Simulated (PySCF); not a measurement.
Isomers of C7H16N2Si, from PBE0-D3(BJ)/def2-SVP geometry optimisation, gas phase (PySCF 2.14.0). One conformer each, no zero-point energy, no frequencies.

Question: Which is lowest in electronic energy at this level?
A. `[CH3:1][C@H:2]1[CH2:3][CH2:4][N:5]([SiH3:6])[N:7]1[CH:8]1[CH2:9][CH2:10]1` with N5–N7–C8–C9 156°, C1–C2–C3–C4 93°, C2–C3–C4–N5 7°, C3–C4–N5–Si6 -138°, C4–N5–N7–C8 88°: A = 1314, B = 1060, C = 787.9 MHz, dipole 1.87 D
B. `[CH3:1][CH:2]([CH3:3])[C:4]1=[N:5][N:6]([CH3:7])[CH2:8][C@H:9]1[SiH3:10]` with C1–C2–C4–N5 0°, C4–N5–N6–C7 154°, N5–N6–C8–C9 -30°, N6–C8–C9–Si10 -90°, C2–C4–C9–C8 166°: A = 1261, B = 960.1, C = 657.4 MHz, dipole 1.66 D
C. `[CH2:1]1[CH2:2][CH2:3][CH:4]([SiH:5]2[NH:6][CH2:7][CH2:8][NH:9]2)[CH2:10]1` with C3–C4–Si5–N6 172°, C10–C1–C2–C3 -1°, C1–C2–C3–C4 -24°, C2–C3–C4–Si5 163°, C4–Si5–N6–C7 -134°: A = 2870, B = 604.8, C = 540.2 MHz, dipole 0.68 D
D. `[CH2:1]=[CH:2][CH2:3][N:4](/[N:5]=[CH:6]\[CH3:7])[SiH:8]([CH3:9])[CH3:10]` with C1–C2–C3–N4 -135°, C2–C3–N4–N5 -65°, C3–N4–N5–C6 -158°, C3–N4–Si8–C9 -33°: A = 1338, B = 880.6, C = 609.7 MHz, dipole 1.75 D

Answer: C. That is `C1CCC([SiH]2NCCN2)C1`, 53.9 kcal/mol below the next.

| SMILES | mapped SMILES | E (Eh) | relative (kcal/mol) | relative (kJ/mol) | dipole (D) |
| --- | --- | --- | --- | --- | --- |
| C1CCC([SiH]2NCCN2)C1 | [CH2:1]1[CH2:2][CH2:3][CH:4]([SiH:5]2[NH:6][CH2:7][CH2:8][NH:9]2)[CH2:10]1 | -674.49729 | 0.0 | 0.0 | 0.68 |
| CC(C)C1=NN(C)C[C@H]1[SiH3] | [CH3:1][CH:2]([CH3:3])[C:4]1=[N:5][N:6]([CH3:7])[CH2:8][C@H:9]1[SiH3:10] | -674.41141 | 53.9 | 225.5 | 1.66 |
| C=CCN(/N=C\C)[SiH](C)C | [CH2:1]=[CH:2][CH2:3][N:4](/[N:5]=[CH:6]\[CH3:7])[SiH:8]([CH3:9])[CH3:10] | -674.40334 | 59.0 | 246.7 | 1.75 |
| C[C@H]1CCN([SiH3])N1C1CC1 | [CH3:1][C@H:2]1[CH2:3][CH2:4][N:5]([SiH3:6])[N:7]1[CH:8]1[CH2:9][CH2:10]1 | -674.39162 | 66.3 | 277.4 | 1.87 |

As drawn, the lowest has an N–H bond and an Si–C bond, which the highest lacks; the highest has a three-membered ring and an N–N linkage, which the lowest lacks.

Cost: 4 timed runs behind this (PBE0-D3(BJ)/def2-SVP geometry optimisation; inputs of 26 atoms) took 6.7 to 11 min of wall time each, on one thread of various Arm Neoverse and Intel Xeon processors. The hosts were shared with other jobs.
